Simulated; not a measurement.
Ra2+, 86 electrons, occupied as [Hg] 6p5 6f1 (not the ground configuration).

All-electron calculation, Dirac Kohn-Sham, BLYP, spin-unpolarised, spherical densities, finite nucleus; open shells are shared between the two j in proportion to 2j + 1; Fermi nuclear charge, rms radius 5.7211 fm. Program: a radial shooting solver on a logarithmic mesh with Libxc functionals.

Energy parts (eV):
| part | energy |
|---|---|
| total | -681328.90 |
| kinetic | 815271.71 |
| electron-nucleus | -1740028.71 |
| Hartree | 255458.95 |
| exchange-correlation | -12030.85 |

Orbitals (lengths in bohr, moments of r in powers of bohr; r(max) is where P^2 peaks; r(90%) holds 90 % of the orbital's charge):
orbital      occ.  eigenvalue (eV)  r(90%)    r(max)       <r^4>      <r>
1s1/2           2        -103928.7  0.0269  0.008784   2.477e-07  0.01457
2s1/2           2        -19097.96  0.0953   0.05190  0.00003436  0.06046
2p1/2           2        -18403.98  0.0829   0.03743  0.00001987  0.04921
2p3/2           4        -15328.22  0.0957   0.04585  0.00003508  0.05889
3s1/2           2        -4750.858   0.232    0.1462    0.001227   0.1572
3p1/2           2        -4432.554   0.224    0.1356    0.001048   0.1480
3p3/2           4        -3732.470   0.248    0.1525    0.001588   0.1655
3d3/2           4        -3214.610   0.223    0.1177    0.001018   0.1431
3d5/2           6        -3069.400   0.229    0.1222    0.001150   0.1484
4s1/2           2        -1179.574   0.493    0.3265     0.02563   0.3438
4p1/2           2        -1037.611   0.497    0.3229     0.02641   0.3429
4p3/2           4        -859.3581   0.548    0.3561     0.03884   0.3786
4d3/2           4        -629.3997   0.561    0.3450     0.04218   0.3779
4d5/2           6        -596.2847   0.577    0.3547     0.04707   0.3889
4f5/2           6        -295.2415   0.602    0.3058     0.05617   0.3850
4f7/2           8        -287.0083   0.610    0.3102     0.05935   0.3906
5s1/2           2        -260.4028    1.04    0.6897      0.5080   0.7323
5p1/2           2        -207.4907    1.10    0.7139      0.6321   0.7677
5p3/2           4        -168.3047    1.21    0.7866      0.9464   0.8490
5d3/2           4         -91.2970    1.43    0.8675       1.824   0.9775
5d5/2           6         -85.7230    1.48    0.8928       2.068    1.008
6s1/2           2         -53.1178    2.35     1.511       13.25    1.651
6p1/2     1.66667         -38.6580    2.66     1.667       21.84    1.856
6p3/2     3.33333         -32.4644    2.97     1.858       33.82    2.072
6f5/2    0.428571          -5.7239    9.35     6.046        3250    6.492
6f7/2    0.571429          -5.6807    9.43     6.105        3354    6.543

The highest occupied level is 6f7/2 at -5.681 eV. The electron density at the nucleus is 4.436e+06 e/bohr^3. The density falls to 0.001 e/bohr^3 at r = 3.95 bohr. Summed over all electrons, <r^2> = 99.38 bohr^2, which gives a Langevin (diamagnetic) susceptibility term of -78.7 x 10^-6 cm^3/mol.

Run time: the run behind this took 0.26 s (wall time) on one thread (processor not recorded).
